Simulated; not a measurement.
`B[SiH](C)Cl` → `BCl` + `C[SiH]` at 600 K and 1 bar (silylene formation by 1,1-elimination).

Isolated molecules relaxed with PBE0-D4/def2-TZVP; ΔE leaves out vibrations. CCSD(T)/CBS is the MP2 limit (def2-TZVPP, def2-QZVPP) plus CCSD(T) − MP2 in def2-TZVPP, frozen cores. This one scheme is used for every species.

```tsv
species	CCSD(T)/CBS energy (Eh)	H − E (kJ/mol)	S (J/(mol·K))
`B[SiH](C)Cl`	-815.33808	236.7	432.0
`BCl`	-485.78909	80.5	267.8
`C[SiH]`	-329.46712	143.5	309.3
```

H − E and S are ideal-gas, rigid-rotor, harmonic terms from PBE0-D4/def2-TZVP, for one conformer and one mirror image of each species. 1 Eh = 2625.50 kJ/mol, R = 8.31446 J/(mol·K).

By hand: ΔE, ΔH, ΔS and ΔG.

ΔE = (-485.78909) + (-329.46712) − (-815.33808) = 0.08187 Eh = 214.9 kJ/mol. Δ(H − E) = 80.5 + 143.5 − 236.7 = -12.7, so ΔH = 202.2 kJ/mol. ΔS = 267.8 + 309.3 − 432.0 = 145.1 J/(mol·K). ΔG = 202.2 − 600 × (145.1)/1000 = 115.1 kJ/mol.

By hand: the equilibrium constant, and the temperature at which ΔG would vanish if ΔH and ΔS stayed fixed.

log₁₀ K = −ΔG/(RT ln 10) = -10.0. ΔG = 0 at ΔH/ΔS = 1394 K.

The number of gas molecules changes by +1, which sets the sign of ΔS. A doubt of 5 kJ/mol in ΔE shifts log₁₀ K by 0.4 here. Other conformers and mirror images would add mixing entropy, several J/(mol·K) or more a flexible species. These are equilibria of isolated gas molecules and say nothing of rates. Largest T1 diagnostic: 0.012 (customary marks: 0.02 for closed shells, 0.045 for open ones).

Wall times of runs on species here (4 to 10 atoms): PBE0-D4/def2-TZVPP single point (3 runs), 0.55 to 4.1 s each; PBE0-D4/def2-TZVP relaxation (3 runs), 3.1 to 86 s each; PBE0-D4/def2-TZVP vibrational analysis (3 runs), 3.1 s to 2.7 min each; CCSD(T)/def2-QZVPP single point (2 runs), 6.5 s to 3.9 min each. They ran on 2 threads of Arm Neoverse V2 (where recorded). Some hosts were shared, so the times are rough. The program was a development build.
